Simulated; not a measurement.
The numbers below are computed, except where a source is named.
Species: Md4+. Configuration: [Rn] 5f11 (the NIST ground configuration). Code: a radial shooting solver on a logarithmic mesh with Libxc functionals. Model: Dirac Kohn-Sham, LDA (Slater exchange, Perdew-Wang correlation), spin-unpolarised, spherical densities, point nucleus; open shells fill j = l - 1/2 first. Some entries of the table are withheld. Estimate them.

orbital  occ.  eigenvalue (eV)  <1/r> (bohr^-1)  <r^2> (bohr^2)
1s1/2       2        -146185.3            148.0       0.0001979
2s1/2       2        -28360.23            38.24        0.002870
2p1/2       2        -27415.27              (1)        0.001934
2p3/2       4        -21251.73              (2)        0.003090
3s1/2       2        -7397.914            13.70         0.01869
3p1/2       2        -6971.169              (3)         0.01663
3p3/2       4        -5516.385              (4)         0.02266
3d3/2       4        -4871.475            10.11         0.01679
3d5/2       6        -4594.636            9.507         0.01836
4s1/2       2        -2016.264            5.867         0.08513
4p1/2       2        -1819.596            5.743         0.08396
4p3/2       4        -1422.581            4.589          0.1096
4d3/2       4        -1119.738            4.420          0.1064
4d5/2       6        -1049.832            4.207          0.1141
4f5/2       6        -650.3707            3.973          0.1025
4f7/2       8        -630.8271            3.893          0.1061
5s1/2       2        -502.6380            2.673          0.3451
5p1/2       2        -421.1253            2.555          0.3671
5p3/2       4        -316.5323            2.111          0.4797
5d3/2       4        -199.1312            1.894          0.5746
5d5/2       6        -183.6827            1.808          0.6199
6s1/2       2        -107.7987            1.130           1.610
6p1/2       2              (5)            1.015             (6)
6p3/2       4              (7)           0.8339             (8)
5f5/2       6              (9)            1.333           1.167
5f7/2       5             (10)            1.297           1.232

Answer. 
(1) 2p1/2 <1/r> (bohr^-1): 38.04
(2) 2p3/2 <1/r> (bohr^-1): 25.41
(3) 3p1/2 <1/r> (bohr^-1): 13.56
(4) 3p3/2 <1/r> (bohr^-1): 10.20
(5) 6p1/2 eigenvalue (eV): -82.5811
(6) 6p1/2 <r^2> (bohr^2): 1.948
(7) 6p3/2 eigenvalue (eV): -64.6801
(8) 6p3/2 <r^2> (bohr^2): 2.685
(9) 5f5/2 eigenvalue (eV): -53.7706
(10) 5f7/2 eigenvalue (eV): -51.3777

The run behind this needed 0.29 s of wall time on one thread (processor not recorded).
